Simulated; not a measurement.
The hassium ion Hs+ inside a hard spherical wall (all orbitals vanish at R), configuration held at [Rn] 5f14 6d5 7s2 and not refilled when levels cross. All-electron calculation, scalar-relativistic Kohn-Sham, r2SCAN, spin-polarised, spherical densities, finite nucleus; open shells are filled with parallel spins first (spin-orbit coupling, left out, can overturn this in heavy ions); meta-GGA in the generalised Kohn-Sham scheme; Fermi nuclear charge, rms radius 5.97 fm (estimated from 0.836 A^(1/3) + 0.57 fm). Program: a radial shooting solver on a logarithmic mesh with Libxc functionals. Eigenvalues in eV for spin up, with the zero of energy where the potential of the charges vanishes at infinity; a dash marks a level that is unbound or too diffuse for the functional's potential to be trusted. A positive occupied level is held by the wall or, in an anion where self-interaction has pushed it up, behind a barrier. The pressure on the wall is -dE/dV.

[
 {"R (bohr)": "free", "E (hartree)": "-42530.3435", "kinetic (hartree)": "54628.423", "e(6p)": "-59.358", "e(5f)": "-53.780", "e(7s)": "-17.041", "e(6d)": "-15.777", "e(7p, empty)": "-7.177", "e(7d, empty)": "-", "pressure (GPa)": "0"},
 {"R (bohr)": "20", "E (hartree)": "-42530.3435", "kinetic (hartree)": "54628.423", "e(6p)": "-59.358", "e(5f)": "-53.780", "e(7s)": "-17.041", "e(6d)": "-15.777", "e(7p, empty)": "-7.177", "e(7d, empty)": "-", "pressure (GPa)": "< 0.0001"},
 {"R (bohr)": "15", "E (hartree)": "-42530.3435", "kinetic (hartree)": "54628.423", "e(6p)": "-59.358", "e(5f)": "-53.780", "e(7s)": "-17.041", "e(6d)": "-15.777", "e(7p, empty)": "-7.177", "e(7d, empty)": "-", "pressure (GPa)": "< 0.0001"},
 {"R (bohr)": "6", "E (hartree)": "-42530.3324", "kinetic (hartree)": "54628.545", "e(6p)": "-59.030", "e(5f)": "-53.437", "e(7s)": "-16.749", "e(6d)": "-15.483", "e(7p, empty)": "-6.134", "e(7d, empty)": "4.684", "pressure (GPa)": "1.26"},
 {"R (bohr)": "5", "E (hartree)": "-42530.2806", "kinetic (hartree)": "54628.967", "e(6p)": "-58.117", "e(5f)": "-52.455", "e(7s)": "-15.808", "e(6d)": "-14.652", "e(7p, empty)": "-3.877", "e(7d, empty)": "10.851", "pressure (GPa)": "10.1"},
 {"R (bohr)": "3.5", "E (hartree)": "-42529.4831", "kinetic (hartree)": "54633.469", "e(6p)": "-52.006", "e(5f)": "-45.454", "e(7s)": "-6.457", "e(6d)": "-8.170", "e(7p, empty)": "13.341", "e(7d, empty)": "42.372", "pressure (GPa)": "296"},
 {"R (bohr)": "2.5", "E (hartree)": "-42524.2642", "kinetic (hartree)": "54657.601", "e(6p)": "-34.621", "e(5f)": "-25.338", "e(7s)": "35.623", "e(6d)": "15.298", "e(7p, empty)": "76.924", "e(7d, empty)": "130.46", "pressure (GPa)": "4930"},
 {"R (bohr)": "2", "E (hartree)": "-42510.6892", "kinetic (hartree)": "54714.551", "e(6p)": "-4.215", "e(5f)": "4.487", "e(7s)": "118.32", "e(6d)": "58.376", "e(7p, empty)": "185.98", "e(7d, empty)": "263.74", "pressure (GPa)": "29100"},
 {"R (bohr)": "1.5", "E (hartree)": "-42449.9782", "kinetic (hartree)": "54942.872", "e(6p)": "105.94", "e(5f)": "85.646", "e(7s)": "389.24", "e(6d)": "205.89", "e(7p, empty)": "511.64", "e(7d, empty)": "631.70", "pressure (GPa)": "260000"}
]

Time and hardware: 9 timed runs behind this took 0.26 to 0.31 s of wall time each (median 0.28 s), on one thread (processor not recorded).
